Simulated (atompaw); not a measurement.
## PBEsol PAW (atompaw) dataset for Be (Z = 4), non-relativistic all-electron reference.

Input for atompaw 4.2.0.5:

```
Be 4
GGA-PBESOL loggrid 1500 logderivrange -10 5 376
2 2 0 0 0 0
2 1 0
0 0 0
v
v
v
1
3.00 3.00 2.25 2.15
n
y
0.85
n
custom rrkj gramschmidtortho besselshape
2 0 vpsmatchnc
0.45
0.80
3.00
3.00
PWSCFOUT
UPFDX 0.0125d0 UPFXMIN -7.d0 UPFZMESH 4.d0
END
```

Command:

```bash
atompaw < Be.input > Be.log
```

Output (summary file):

```
Completed calculations for Be (AE)

 Exchange-correlation type: GGA, Perdew-Burke-Ernzerhof modified (PBEsol)

 Radial integration grid is logarithmic
 r0 =   1.7861479E-03 h =   7.1445917E-03   n =      1500 rmax =   8.0000000E+01

 Non-relativistic calculation

 AEatom converged in  20 iterations
   nz     =   4.00
   delta  =       8.151223966832E-17

 All Electron Orbital energies:
  n  l      occupancy      energy
  1  0      2.0000000E+00 -7.7494747E+00
  2  0      2.0000000E+00 -4.0735864E-01
  2  1      0.0000000E+00 -1.4474405E-01

 Total energy
   Total                    :      -29.06460439761866

 ---
 Completed calculations for Be (SC)

 Exchange-correlation type: GGA, Perdew-Burke-Ernzerhof modified (PBEsol)

 Radial integration grid is logarithmic
 r0 =   1.7861479E-03 h =   7.1445917E-03   n =      1500 rmax =   8.0000000E+01

 Non-relativistic calculation

 SCatom converged in   1 iterations
   nz     =   4.00
   delta  =       5.356273525800E-19

 Valence Electron Orbital energies:
  n  l      occupancy      energy
   1  0      2.0000000E+00 -7.7494747E+00
   2  0      2.0000000E+00 -4.0735864E-01
   2  1      0.0000000E+00 -1.4474405E-01

 Total energy
   Total                    :      -29.06460439767475
   Valence                  :      -29.06460439767475

 PAW parameters:
       lmax =            1
         rc =    3.0104459872666647
        irc =         1041
   rc_shape =    3.0104459872666647
    rc_vloc =    2.2616808543868818
    rc_core =    2.1512641239814667
   Vloc: VPS match (norm-conservation) with l= 2;e=   0.0000E+00
   Projector type: RRKJ pseudization + Gram-Schmidt ortho.
   Bessel compensation charge shape zeroed at rc

 Number of basis functions     4
 No.   n  nodes  l      Energy         Cp coeff         Occ
  1    1    0    0   -0.7749475E+01  0.1000000E+01  0.2000000E+01
  2    2    1    0   -0.4073586E+00  0.1635273E+00  0.2000000E+01
  3    2    0    1   -0.1447440E+00  0.1000000E+01  0.0000000E+00
  4  999    1    1    0.8500000E+00  0.1023268E+01  0.0000000E+00

 Eigenvalues of overlap operator (in the basis of projectors):
    1        3.47785762E-01
    2        8.80032030E-01
    3        2.39900413E+01
    4        1.17283785E+02

 Orbital leakage outside PAW augmentation regions
   orb  is_core?  %out_of_sphere
   1 0    F           0.00
   2 0    F          30.94
   2 1    F          47.35

 Summary of PAW energies
   Total valence energy     :    -29.06460436129094
   Smooth energy            :     10.79121294167593
   One center               :    -39.85581730296688
   Smooth kinetic           :     23.05508637346649
   Vloc energy              :    -10.83466094901806
   Smooth exch-corr         :     -4.70012016138095
   One-center xc            :     -0.52318391797341
```

The run took about 0.85 s on one core of a shared server CPU.
